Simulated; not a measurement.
Question: Spin polarisation of the 6s1 shell in neutral gold. Start: [Xe] 4f14 5d10 6s(up 0.5, down 0.5); electrons of 6s are moved from spin down to spin up, other shells keep equal spins. Calculated with a radial shooting solver on a logarithmic mesh with Libxc functionals: scalar-relativistic Kohn-Sham, BLYP, spin-polarised, spherical densities, finite nucleus; Fermi nuclear charge, rms radius of each element as measured or else 0.836 A^(1/3) + 0.57 fm. Estimate the energy gained and the exchange splitting at a moment of 1 Bohr magnetons.

Answer: At moment 1 the spin-polarisation energy is -0.132 eV and the 6s exchange splitting 0.524 eV, that is 0.524 eV per Bohr magneton; E = -I m^2/4 would give I = 0.529 eV.

Time and hardware: two timed runs behind this needed 0.28 s of wall time each, on one thread (processor not recorded).
